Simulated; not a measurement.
Reactions of AlH₅Si, SMILES `[AlH2][SiH3]`.

Program: an electronic-structure code. Geometries: PBE0-D4/def2-TZVP. ΔE: electronic, gas phase. CCSD(T)/CBS adds triple-zeta CCSD(T) − MP2 to the extrapolated MP2 energy (def2 sets, frozen cores). This one scheme is used for every species. Double bonds are as drawn, so ΔE can hold a change between cis and trans. DFT in def2-TZVPP. For Ge outer-core shells are correlated without core-valence functions, which leaves a few kJ/mol of doubt a bond. Scalar relativity is left out up to krypton. Each species was taken in one conformer, which may not be the lowest.

```json
{"reaction": "`[AlH2][SiH3]` + `[SiH3][O][Al]([O][SiH3])[O][SiH3]` → `[AlH2][SiH2]O[SiH3]` + `[SiH3][O][AlH][O][SiH3]`", "PBE0-D4 (kcal/mol)": "15.3", "HF/CBS(def2) (kcal/mol)": "15.4", "PBE-D4 (kcal/mol)": "14.6", "r2SCAN-D4 (kcal/mol)": "16.3"}
{"reaction": "`[AlH2][SiH3]` + `C[O][GeH2][OH]` → `C[O][GeH2][AlH2]` + `O[SiH3]`", "PBE0-D4 (kcal/mol)": "-13.8", "HF/CBS(def2) (kcal/mol)": "-15.1", "PBE-D4 (kcal/mol)": "-13.4", "r2SCAN-D4 (kcal/mol)": "-14.5"}
{"reaction": "`[AlH2][SiH3]` + `NBOCN` → `N[SiH2][AlH2]` + `BOCN`", "PBE0-D4 (kcal/mol)": "17.7", "HF/CBS(def2) (kcal/mol)": "16.7", "PBE-D4 (kcal/mol)": "17.4", "r2SCAN-D4 (kcal/mol)": "17.5"}
{"reaction": "`[AlH2][SiH3]` + `N[SiH2]S` → `N[SiH2][S][AlH2]` + SiH₄", "PBE0-D4 (kcal/mol)": "-29.2", "HF/CBS(def2) (kcal/mol)": "-31.3", "PBE-D4 (kcal/mol)": "-28.4", "r2SCAN-D4 (kcal/mol)": "-31.2"}
{"reaction": "`[AlH2][SiH3]` + `O/C=C(/O)CF` → `O/C=C(/O)[CH2][AlH2]` + `F[SiH3]`", "PBE0-D4 (kcal/mol)": "-51.0", "HF/CBS(def2) (kcal/mol)": "-48.0", "PBE-D4 (kcal/mol)": "-49.9", "r2SCAN-D4 (kcal/mol)": "-55.4"}
{"reaction": "`[AlH2][SiH3]` + `[AlH2][Cl]` → `[SiH3][AlH][Cl]` + `[AlH3]`", "PBE0-D4 (kcal/mol)": "-0.3", "HF/CBS(def2) (kcal/mol)": "-0.1", "PBE-D4 (kcal/mol)": "-0.4", "r2SCAN-D4 (kcal/mol)": "-0.2"}
{"reaction": "`[AlH2][SiH3]` + `NCS` → `[AlH2][NH]CS` + SiH₄", "PBE0-D4 (kcal/mol)": "-22.3", "HF/CBS(def2) (kcal/mol)": "-26.2", "PBE-D4 (kcal/mol)": "-22.3", "r2SCAN-D4 (kcal/mol)": "-25.4"}
{"reaction": "`[AlH2][SiH3]` + `C[O][Al]([OH])[F]` → `C[O][Al]([F])[O][SiH3]` + `[AlH3]`", "PBE0-D4 (kcal/mol)": "-19.7", "HF/CBS(def2) (kcal/mol)": "-31.7", "PBE-D4 (kcal/mol)": "-17.4", "r2SCAN-D4 (kcal/mol)": "-22.5"}
{"reaction": "`[AlH2][SiH3]` + `B/C=C/[SiH3]` → `B/C=[CH]/[AlH][SiH3]` + SiH₄", "PBE0-D4 (kcal/mol)": "-2.1", "HF/CBS(def2) (kcal/mol)": "-1.8", "PBE-D4 (kcal/mol)": "-2.1", "r2SCAN-D4 (kcal/mol)": "-2.3"}
{"reaction": "`[AlH2][SiH3]` + `[CH2]1[NH][AlH]1` → `[AlH2][N]1[CH2][AlH]1` + SiH₄", "PBE0-D4 (kcal/mol)": "-22.0", "HF/CBS(def2) (kcal/mol)": "-27.7", "PBE-D4 (kcal/mol)": "-21.4", "r2SCAN-D4 (kcal/mol)": "-25.0"}
```

(1) Give the CCSD(T)/CBS values in the same order. (Best estimate.)

Largest T1 diagnostic: 0.015, for `[CH2]1[NH][AlH]1`.

## Answers

(1) Computed: 15.4, -15.2, 16.2, -31.3, -53.9, -0.3, -25.4, -24.1, -2.7, -25.6 kcal/mol.

Wall times of runs on species here (4 to 16 atoms): PBE-D4/def2-TZVPP single point (27 runs), 0.4 to 4.5 s each on 2 to 4 threads, plus one NVIDIA H100 GPU for 2 of the runs; PBE0-D4/def2-TZVPP single point (27 runs), 0.35 to 5.5 s each on 2 to 4 threads, plus one NVIDIA H100 GPU for 2 of the runs; r2SCAN-D4/def2-TZVPP single point (27 runs), 0.85 to 8.5 s each on 2 to 4 threads, plus one NVIDIA H100 GPU for 2 of the runs; PBE0-D4/def2-TZVP relaxation (27 runs), 1.1 s to 3.4 min each on 2 to 4 threads, plus one NVIDIA H100 GPU for 2 of the runs; CCSD(T)/def2-TZVPP single point (27 runs), 0.85 s to 12 min each on 2 to 4 threads, plus one NVIDIA H100 GPU for 3 of the runs; PBE0-D4/def2-TZVP vibrational analysis (23 runs), 2.9 s to 4 min each on 2 to 4 threads, plus one NVIDIA H100 GPU for one of the runs. They ran on various AMD EPYC, Arm Neoverse and Intel Xeon processors (where recorded). Some hosts and some GPUs were shared, and the program was a development build.
